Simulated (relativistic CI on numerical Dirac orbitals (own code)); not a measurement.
Input to a radial Dirac CI calculation:

```
atom Bk  Z=97  charge=95  electrons=2
nucleus A=247  rms_radius_fm=5.8153
hamiltonian dirac-coulomb  breit=on  qed=on  c_scale=1
orbitals kli  potential=per-configuration
slater_scale 1
correlation none
mixing on
configurations
  1s2
  1s 2p
  1p 2p
  1s 1p
end
```

How did the run end?

The self-consistent field of one configuration failed: SCF of 1p 2p ended with code -1.
